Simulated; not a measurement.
The cluster SiC4. The state is a singlet with charge 0. Geometry r2SCAN-D4/def2-SVP; atoms count from 1.

```
atom    x (Å)    y (Å)    z (Å)
 Si1  -0.8306   0.1047   0.8593
  C2   0.9583   1.2406   0.8411
  C3   0.8335   0.4247  -0.1492
  C4   0.0623  -0.5376  -0.7775
  C5  -1.0235  -1.2324  -0.7736
```

Another isomer (singlet) lies 0.62 eV lower at PBE0-D4/def2-TZVP; other spin states weren't run for this one.

Estimate the Mulliken populations from the PBE0/def2-TZVP orbitals of the program.


| atom | charge (e) |
| --- | --- |
| Si1 | 0.44 |
| C2 | -0.30 |
| C3 | 0.08 |
| C4 | 0.08 |
| C5 | -0.30 |
Mulliken values and Mayer orders depend strongly on the basis.

And the Mayer bond orders between bonded heavy atoms (over 0.3)?

Si1–C2 0.57 (2.12 Å); Si1–C3 0.62 (1.97 Å); Si1–C4 0.62 (1.97 Å); Si1–C5 0.57 (2.12 Å); C2–C3 1.83 (1.29 Å); C3–C4 1.15 (1.38 Å); C4–C5 1.83 (1.29 Å).
